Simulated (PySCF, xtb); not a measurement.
Al(H)2(Cl)(HOMe) (CH₆AlClO), SMILES CO.[Cl][AlH2] (of its parts, which are bonded in the computed structure), neutral, multiplicity 1.

Harmonic wavenumbers (cm⁻¹) from GFN2-xTB in xtb at its own minimum, in rising order: 11, 60, 149, 201, 330, 392, 412, 498, 525, 689, 804, 1014, 1041, 1130, 1251, 1400, 1460, 1461, 1714, 1746, 2996, 2998, 3048, 3475.

Problem. What does r2SCAN-D4/def2-SVP run with PySCF give at its own minimum? (Estimate from the structure and the level; the computed values follow.)

Solution. 72, 98, 145, 233, 356, 416, 493, 520, 531, 716, 793, 1029, 1094, 1172, 1344, 1453, 1474, 1479, 1905, 1916, 3051, 3166, 3196, 3810. Paired by order, the mean absolute difference is 70 cm⁻¹ and the zero-point energies are 41.2 and 43.5 kcal/mol.
